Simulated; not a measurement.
Input:
A basis named .json is the Basis Set Exchange file of that set.

Input:
```yaml
crystal:
  periodic: [false, false, false]
  atoms:
    - {symbol: Ta, position_ang: [-0.00000000, -0.00000000, -0.16506732]}
    - {symbol: O, position_ang: [0.00000000, 0.00000000, 1.50623933]}
basis:
  gaussian:
    orbitals: def2-QZVPPD.json
    fitting: {mean_field: def2-universal-jkfit, correlation: def2-QZVPPD-RIFIT.json}
total_charge: 1
magnetization: {spin_polarized: true, initial_magnetization: 2}
correlation: {method: mp2, electrons: outside_noble_gas}
```

Q: Predict the final energy.

A: -131.38377 Eh (RI-MP2/def2-QZVPPD). The basis has 150 functions.

The spin state was set by rule; other spins were not relaxed.
